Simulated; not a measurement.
Ni tetraethynylporphyrin (C28H12N4Ni). Total charge 0; singlet. Geometry PBE-D4/def2-SVP; atoms count from 1.

```xyz
45

C    -2.0455   -0.9350    5.6710
C    -1.6354   -0.7478    4.5305
C    -1.1568   -0.5295    3.2042
C     0.1608   -0.0850    3.0201
C     1.0521    0.1586    4.1243
C     2.2350    0.5735    3.5802
C     2.0461    0.5771    2.1529
N     0.7695    0.1718    1.8037
C     3.0623    0.9554    1.2631
C     4.3302    1.3483    1.7863
C     5.4199    1.6851    2.2371
C     2.8672    0.9587   -0.1259
C     3.9024    1.3487   -1.0475
C     3.3672    1.2325   -2.2996
C     2.0144    0.7728   -2.1217
N     1.7022    0.6036   -0.7838
C     1.1545    0.5360   -3.2044
C     1.6324    0.7580   -4.5303
C     2.0432    0.9485   -5.6700
C    -0.1613    0.0860   -3.0206
C    -1.0511   -0.1618   -4.1250
C    -2.2324   -0.5820   -3.5812
C    -2.0441   -0.5835   -2.1537
N    -0.7691   -0.1732   -1.8043
C    -3.0604   -0.9617   -1.2639
C    -4.3273   -1.3584   -1.7866
C    -5.4168   -1.6984   -2.2353
C    -2.8670   -0.9597    0.1254
C    -3.9035   -1.3456    1.0472
C    -3.3701   -1.2243    2.2996
C    -2.0167   -0.7663    2.1216
N    -1.7029   -0.6021    0.7834
H    -2.4070   -1.1002    6.6761
H     0.7805    0.0209    5.1757
H     3.1674    0.8584    4.0778
H     6.3801    1.9823    2.6344
H     4.9052    1.6677   -0.7467
H     3.8255    1.4329   -3.2732
H     2.4053    1.1165   -6.6745
H    -0.7798   -0.0233   -5.1763
H    -3.1633   -0.8711   -4.0789
H    -6.3771   -1.9980   -2.6308
H    -4.9060   -1.6657    0.7463
H    -3.8296   -1.4209    3.2733
Ni   -0.0001    0.0000   -0.0002
```

Single mean-field runs in def2-SVP are fitted with def2-universal-jkfit. The restricted singlet is unstable towards broken spin symmetry in Hartree–Fock (as tested in another run); at PBE0-D4/def2-SVP this wasn't settled.

Estimate the Mulliken populations of the heavy atoms from the PBE0/def2-SVP orbitals of the program.


| atom | charge (e) | d electrons |
| --- | --- | --- |
| C1 | -0.44 | – |
| C2 | 0.30 | – |
| C3 | -0.02 | – |
| C4 | 0.13 | – |
| C5 | 0.00 | – |
| C6 | 0.00 | – |
| C7 | 0.13 | – |
| N8 | -0.38 | – |
| C9 | -0.02 | – |
| C10 | 0.30 | – |
| C11 | -0.44 | – |
| C12 | 0.13 | – |
| C13 | 0.00 | – |
| C14 | 0.00 | – |
| C15 | 0.13 | – |
| N16 | -0.38 | – |
| C17 | -0.02 | – |
| C18 | 0.30 | – |
| C19 | -0.44 | – |
| C20 | 0.13 | – |
| C21 | 0.00 | – |
| C22 | 0.00 | – |
| C23 | 0.13 | – |
| N24 | -0.38 | – |
| C25 | -0.02 | – |
| C26 | 0.30 | – |
| C27 | -0.44 | – |
| C28 | 0.13 | – |
| C29 | 0.00 | – |
| C30 | 0.00 | – |
| C31 | 0.13 | – |
| N32 | -0.38 | – |
| Ni45 | 0.66 | 8.39 |
Mulliken values depend strongly on the basis.

And the Mayer bond orders between heavy atoms (over 0.3)?

N8–Ni45 0.57 (1.97 Å); N16–Ni45 0.57 (1.97 Å); N24–Ni45 0.57 (1.97 Å); N32–Ni45 0.57 (1.97 Å); C1–C2 2.44 (1.23 Å); C2–C3 1.01 (1.43 Å); C3–C4 1.29 (1.40 Å); C3–C31 1.29 (1.40 Å); C4–C5 1.18 (1.44 Å); C4–N8 1.24 (1.38 Å); C5–C6 1.52 (1.37 Å); C6–C7 1.18 (1.44 Å); C7–N8 1.24 (1.38 Å); C7–C9 1.29 (1.40 Å); C9–C10 1.01 (1.43 Å); C9–C12 1.29 (1.40 Å); C10–C11 2.44 (1.23 Å); C12–C13 1.18 (1.44 Å); C12–N16 1.24 (1.38 Å); C13–C14 1.52 (1.37 Å); C14–C15 1.18 (1.44 Å); C15–N16 1.24 (1.38 Å); C15–C17 1.29 (1.40 Å); C17–C18 1.01 (1.43 Å); C17–C20 1.29 (1.40 Å); C18–C19 2.44 (1.23 Å); C20–C21 1.18 (1.44 Å); C20–N24 1.24 (1.38 Å); C21–C22 1.52 (1.37 Å); C22–C23 1.18 (1.44 Å); C23–N24 1.24 (1.38 Å); C23–C25 1.29 (1.40 Å); C25–C26 1.01 (1.43 Å); C25–C28 1.29 (1.40 Å); C26–C27 2.44 (1.23 Å); C28–C29 1.18 (1.44 Å); C28–N32 1.24 (1.38 Å); C29–C30 1.52 (1.37 Å); C30–C31 1.18 (1.44 Å); C31–N32 1.24 (1.38 Å).
